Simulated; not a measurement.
The gradient vanishes at this geometry of SbH2(CH3) (point group Cs).

```xyz
7

Sb     0.3347     0.0000    -1.0775
C     -0.2733     0.0000     0.9801
H     -1.3688     0.0000     0.9487
H      0.0891    -0.9059     1.4718
H      0.0891     0.9059     1.4718
H     -0.8105     0.0000    -2.2822
H      1.9397     0.0000    -1.5129
```
Charge 0, spin multiplicity 1.

Problem. A frequency calculation with PBE-D3(BJ)/def2-TZVP with def2 ECPs, restricted as run follows. What does it show?

Solution. First-order saddle, 990i cm⁻¹. Harmonic wavenumbers (cm⁻¹): 990i, 56, 373, 525, 694, 826, 833, 1200, 1398, 1419, 2075, 2117 (the lowest ones). The lowest imaginary mode moves mainly H6, H7. Stepping along it and relaxing lowers the energy by 197.6 kJ/mol: the bonds are kept, in a shape that is pyramidal, angles summing to 278° (that point against this one: H–Sb 1.73 against 1.66 Å; C–Sb 2.19 against 2.15 Å; sorted bond angles differing by up to 28°; H–C–Sb–H torsions 45/46/75/76/166/167° against 0/62/118/180°), and the point group is then Cs (minimum). The finite-difference Hessian keeps the D3 coordination weights fixed.
